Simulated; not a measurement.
Db II, 104 electrons, occupied as [Rn] 5f14 6d2 7s2.

Calculated with a radial shooting solver on a logarithmic mesh with Libxc functionals: scalar-relativistic Kohn-Sham, exchange-only B88, spin-polarised, spherical densities, finite nucleus; open shells are filled with parallel spins first (spin-orbit coupling, left out, can overturn this in heavy ions); Fermi nuclear charge, rms radius 5.96 fm (estimated from 0.836 A^(1/3) + 0.57 fm).

Energy parts (hartree):
total: -39443.6793
kinetic: 49652.6407
electron-nucleus: -102812.2550
Hartree: 14314.5729
exchange: -598.6379

Orbitals (lengths in bohr, moments of r in powers of bohr):
| orbital | occ. | eigenvalue (hartree) | <r> |
|---|---|---|---|
| 1s down | 1 | -5940.461 | 0.01105 |
| 1s up | 1 | -5940.461 | 0.01105 |
| 2s up | 1 | -1172.651 | 0.04635 |
| 2s down | 1 | -1172.649 | 0.04635 |
| 2p up | 3 | -919.2168 | 0.04520 |
| 2p down | 3 | -919.2156 | 0.04520 |
| 3s up | 1 | -308.4156 | 0.1202 |
| 3s down | 1 | -308.4154 | 0.1202 |
| 3p up | 3 | -240.0518 | 0.1279 |
| 3p down | 3 | -240.0516 | 0.1279 |
| 3d up | 5 | -192.6219 | 0.1173 |
| 3d down | 5 | -192.6212 | 0.1173 |
| 4s up | 1 | -84.75410 | 0.2572 |
| 4s down | 1 | -84.75318 | 0.2572 |
| 4p up | 3 | -62.56052 | 0.2835 |
| 4p down | 3 | -62.55967 | 0.2835 |
| 4d up | 5 | -44.48553 | 0.2927 |
| 4d down | 5 | -44.48450 | 0.2927 |
| 4f up | 7 | -26.80885 | 0.2806 |
| 4f down | 7 | -26.80795 | 0.2806 |
| 5s up | 1 | -20.51844 | 0.5154 |
| 5s down | 1 | -20.51621 | 0.5154 |
| 5p up | 3 | -13.28465 | 0.5894 |
| 5p down | 3 | -13.28288 | 0.5894 |
| 5d up | 5 | -6.93392 | 0.6747 |
| 5d down | 5 | -6.93215 | 0.6745 |
| 6s up | 1 | -3.36494 | 1.112 |
| 6s down | 1 | -3.34873 | 1.108 |
| 6p up | 3 | -1.64826 | 1.414 |
| 6p down | 3 | -1.61360 | 1.404 |
| 5f up | 7 | -1.14153 | 0.9014 |
| 5f down | 7 | -1.13297 | 0.8960 |
| 7s up | 1 | -0.48327 | 2.898 |
| 7s down | 1 | -0.43467 | 2.978 |
| 6d up | 2 | -0.38001 | 2.301 |
| 6d down | 0 | -0.32769 | 2.348 |
| 7p up | 0 | -0.23377 | 4.153 |
| 7p down | 0 | -0.20865 | 4.394 |

The highest occupied level is 6d up at -10.341 eV. The electron density at the nucleus is 2.138e+07 e/bohr^3 (large components only). The spin density at the nucleus is -1.26 e/bohr^3 (1s 0.08, 2s -2.07, 3s 0.92, 4s 1.00, 5s 0.82, 6s -54.20, 7s 52.19). Spin moment in Bohr magnetons: 2. Summed over all electrons, <r^2> = 72.87 bohr^2, which gives a Langevin (diamagnetic) susceptibility term of -57.7 x 10^-6 cm^3/mol.

Cost: the run behind this took 0.36 s of wall time on one thread (processor not recorded).
